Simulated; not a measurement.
Reactions of C$_{5}$H$_{13}$N (`CCCCNC`).

Computed with an electronic-structure code on PBE0-D4/def2-TZVP structures; ΔE is electronic, products minus reactants. CBS: MP2 limit from def2 TZ/QZ plus the TZ coupled-cluster correction, frozen cores. This one scheme is used for every species. Functionals use def2-TZVPP. Elements past krypton have def2 core potentials. For I outer-core shells are correlated without core-valence functions, which leaves a few kJ/mol of doubt a bond. Each species was taken in one conformer, which may not be the lowest.

```tsv
reaction	B2PLYP (kJ/mol)	r2SCAN-D4 (kJ/mol)
`CCCCNC` + `O=C1CCCO1` → `CC1CCC(=O)O1` + `CCCCN`	-40	-42
`CCCCNC` + `[SiH3]C1BO1` → `CC1([SiH3])BO1` + `CCCCN`	-34	-36
`CCCCNC` + `CCCO` → `CCCOCC` + `CCNC`	23	24
`CCCCNC` + CH₃SH → `CCCCSC` + CH₃NH₂	-19	-21
`CCCCNC` + `F[SiH2][SiH3]` → `CC[SiH](F)[SiH3]` + `CCNC`	-43	-45
`CCCCNC` + HI → `CCCI` + `CNC`	0	4
`CCCCNC` + `[O]1[AlH][SiH2]1` → `C[SiH]1[O][AlH]1` + `CCCNC`	-48	-50
`CCCCNC` + `C#C` → `C#CCCC` + `CNC`	-24	-23
`CCCCNC` + `CC(C)(C)O` → `CCCCOC(C)(C)C` + CH₃NH₂	16	15
`CCCCNC` + `CC(C)(C)O` → `COC(C)(C)C` + `CCCNC`	49	49
```

Give the CCSD(T)/CBS values in the same order. (Best estimate.)

Computed: -44, -37, 30, -23, -41, 0, -47, -15, 16, 52 kJ/mol.

Largest T1 diagnostic: 0.016, for `[O]1[AlH][SiH2]1`.

Wall-clock times of runs on species here: PBE0-D4/def2-TZVP vibrational analysis (16 runs), 3.6 s to 5.1 min each. They ran on 2 to 8 threads of various Arm Neoverse and Intel Xeon processors (where recorded). Some shared hosts; development build.
